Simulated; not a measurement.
The same hydrogenolysis along the group F, Cl, Br.

Calculated with an electronic-structure code (gas phase, PBE0-D4/def2-TZVP geometries, no zero-point term in ΔE). CCSD(T)/CBS adds triple-zeta CCSD(T) − MP2 to the extrapolated MP2 energy (def2 sets, frozen cores). This one scheme is used for every species. DFT in def2-TZVPP. For Br outer-core shells are correlated without core-valence functions, which leaves a few kJ/mol of doubt a bond. Scalar relativity is left out up to krypton.

```tsv
reaction	CCSD(T)/CBS(def2) (kJ/mol)
`FC1([SiH3])O[SiH2]1` + H₂ → `FC1O[SiH2]1` + SiH₄	-31
`[SiH3]C1(Cl)O[SiH2]1` + H₂ → `ClC1O[SiH2]1` + SiH₄	-19
`[SiH3]C1(Br)O[SiH2]1` + H₂ → `BrC1O[SiH2]1` + SiH₄	?
```

Question: Fill in the missing values. (Best estimate.)

Answer: the program gave: `[SiH3]C1(Br)O[SiH2]1` + H₂ → `BrC1O[SiH2]1` + SiH₄: -15.0 kJ/mol.

Largest T1 diagnostic: 0.015, for `FC1([SiH3])O[SiH2]1`.

Wall-clock times of runs on species here: PBE0-D4/def2-TZVP vibrational analysis (7 runs), 0.15 s to 3.7 min each. They ran on 2 to 4 threads of various AMD EPYC and Arm Neoverse processors (where recorded). Some shared hosts; development build.
